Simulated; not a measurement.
A set of 12 reactions (hydrogenolysis), with CCSD(T)/CBS values in kJ/mol:

```json
{"reaction": "`N=CC(N)=O` + H₂ → `N=CC=O` + NH₃", "ΔE": "26.0"}
{"reaction": "`CB[BH][AlH][NH2]` + H₂ → `BBC` + `[NH2][AlH2]`", "ΔE": "27.7"}
{"reaction": "`CC1C[SiH2]1` + H₂ → `C1C[SiH2]1` + CH₄", "ΔE": "-67.0"}
{"reaction": "`FCSCS` + H₂ → `CSCS` + H–F", "ΔE": "-105.9"}
{"reaction": "`BB(C)CC` + H₂ → `CBCC` + BH₃", "ΔE": "-26.5"}
{"reaction": "`N=[CH][AlH][F]` + H₂ → `[F][AlH2]` + `C=N`", "ΔE": "-28.1"}
{"reaction": "`[F][Sn]([F])([I])[I]` + H₂ → `[F][SnH]([F])[I]` + HI", "ΔE": "92.0"}
{"reaction": "`[BH2][AlH][OH]` + H₂ → `[BH2][AlH2]` + H₂O", "ΔE": "121.6"}
{"reaction": "`CC#[C][GeH2][OH]` + H₂ → `CC#[C][GeH3]` + H₂O", "ΔE": "4.4"}
{"reaction": "`B[CH2][AlH][OH]` + H₂ → `B[CH2][AlH2]` + H₂O", "ΔE": "125.2"}
{"reaction": "`N[Si@H](F)C[Si@@H](N)F` + H₂ → `N[SiH2]C[SiH](N)F` + H–F", "ΔE": "140.3"}
{"reaction": "`FB(S)S` + H₂ → `SBS` + H–F", "ΔE": "88.1"}
```

Computed with an electronic-structure code on PBE0-D4/def2-TZVP structures; ΔE is electronic, products minus reactants. CCSD(T)/CBS adds triple-zeta CCSD(T) − MP2 to the extrapolated MP2 energy (def2 sets, frozen cores). This one scheme is used for every species. DFT in def2-TZVPP. B3LYP here is the variant with VWN-RPA as its local correlation; programs differ in this. def2 core potentials past Kr. For Ge, I, Sn outer-core shells are correlated without core-valence functions, which leaves a few kJ/mol of doubt a bond. Scalar relativity is left out up to krypton. Each species was taken in one conformer, which may not be the lowest. Close contacts that the SMILES don't draw, and that count in the energies: H···B 1.32 Å in `CB[BH][AlH][NH2]`.

Q: Give the mean, mean absolute and largest difference (level minus CCSD(T)/CBS, kJ/mol) for: r2SCAN-D4, PBE0-D4, B3LYP-D4, B2PLYP, PBE, r2SCAN, HF/def2-TZVPP, CCSD/def2-TZVPP, CCSD(T)/def2-TZVPP, HF/def2-QZVPP, MP2/def2-QZVPP, SCS-MP2/def2-QZVPP, HF/CBS(def2), MP2/CBS(def2). (Best estimate.)

A: The calculation gave: 
```
             level   mean  mean absolute  largest
         r2SCAN-D4    8.2            9.2     19.9
           PBE0-D4    0.7            6.2     15.0
          B3LYP-D4    1.7            6.4    -20.2
            B2PLYP   -1.3            6.8    -20.1
               PBE    2.4            8.4     17.6
            r2SCAN    7.2            8.8     18.7
     HF/def2-TZVPP  -20.5           21.4   -112.8
   CCSD/def2-TZVPP   -6.6            6.8    -23.9
CCSD(T)/def2-TZVPP   -1.8            3.4    -17.1
     HF/def2-QZVPP  -20.3           21.3   -112.6
    MP2/def2-QZVPP    5.0            6.0     12.7
SCS-MP2/def2-QZVPP   -0.3            3.9    -13.4
      HF/CBS(def2)  -20.2           21.3   -112.6
     MP2/CBS(def2)    5.6            6.7     16.1
```

The largest T1 diagnostic in the set is 0.015, for `N=CC(N)=O` (customary mark 0.02).

CCSD(T)/CBS is a level of theory with its own doubt, and the functionals carry their triple-zeta basis error, so these figures describe this set and don't rank the functionals.

Wall-clock times of runs on species here (2 to 15 atoms): PBE0-D4/def2-TZVPP single point (33 runs), 0.05 to 37 s each on 2 to 4 threads, plus one NVIDIA H100 GPU for 2 of the runs; B3LYP-D4/def2-TZVPP single point (33 runs), 0.1 to 33 s each on 2 to 4 threads, plus one NVIDIA H100 GPU for 2 of the runs; CCSD(T)/def2-QZVPP single point (12 runs), 0.15 s to 3.7 min each on 2 to 4 threads, plus one NVIDIA H100 GPU for one of the runs; PBE0-D4/def2-TZVP relaxation (33 runs), 0.15 s to 2.7 min each on 2 to 4 threads, plus one NVIDIA H100 GPU for 2 of the runs; CCSD(T)/def2-TZVPP single point (33 runs), 0.1 s to 16 min each on 2 to 4 threads, plus one NVIDIA H100 GPU for 3 of the runs; PBE0-D4/def2-TZVP vibrational analysis (28 runs), 0.15 s to 3.8 min each on 2 to 4 threads. They ran on various AMD EPYC, Arm Neoverse and Intel Xeon processors (where recorded). Some hosts and some GPUs were shared, so the times are rough. The program was a development build.
